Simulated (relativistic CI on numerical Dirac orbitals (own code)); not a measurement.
## Sensitivity of the levels of Ac16+ to α and to the nuclear radius

Calculated at this level of theory: Dirac-Coulomb-Breit CI, orbitals from a KLI potential per configuration, derivatives by finite differences, unscaled Slater integrals, QED left out (own radial code, finite nucleus).

Configuration list (outside the closed core [Kr] 4d10 4f14): 5s2 5p6 5d5, 5s2 5p6 5d4 5f, 5s2 5p6 5d4 6s, 5s2 5p4 5d7, 5s 5p6 5d6, 5s2 5p6 5d3 6s2, 5p6 5d7. Levels of other configurations are missing.

With x = (α/α₀)² − 1 an excitation energy changes as ω = ω₀ + qx; K = 2q/ω₀ is the relative enhancement. Terms are leading LS components, so labels can repeat. The field-shift factor is F = δν/δ⟨r²⟩ for the transition from the lowest level.

Lowest level 5s2 5p6 5d5 4P_5/2.

```csv
Level,ω₀ (cm⁻¹),q (cm⁻¹),K,F (GHz/fm²)
5s2 5p6 5d5 6S_5/2,41448.7,46920,2.26,5.09
5s2 5p6 5d5 4G_7/2,63230.5,48220,1.53,5.47
5s2 5p6 5d5 4D_3/2,63347.2,49220,1.55,5.04
5s2 5p6 5d5 4G_11/2,68908.5,49020,1.42,5.93
5s2 5p6 5d5 4G_9/2,74295.8,51900,1.4,6.06
5s2 5p6 5d5 4D_5/2,76203.7,56790,1.49,6.47
5s2 5p6 5d5 4P_1/2,77938.9,58660,1.51,6.33
5s2 5p6 5d5 2F_7/2,86765.6,51090,1.18,5.32
5s2 5p6 5d5 2D_5/2,102700.0,96240,1.87,10.2
5s2 5p6 5d5 2D_3/2,104432.2,63690,1.22,8.42
5s2 5p6 5d5 4D_7/2,115085.9,104500,1.82,10.7
5s2 5p6 5d5 2I_11/2,120074.3,103700,1.73,11.4
5s2 5p6 5d5 4G_9/2,122015.7,102700,1.68,11
```

At this charge energies of transitions that change n are usually good to better than 1 %, and those within a shell (Δn = 0) to a few per cent. Terms inside the open d or f shell come out 10 to 20 % too wide with unscaled integrals.
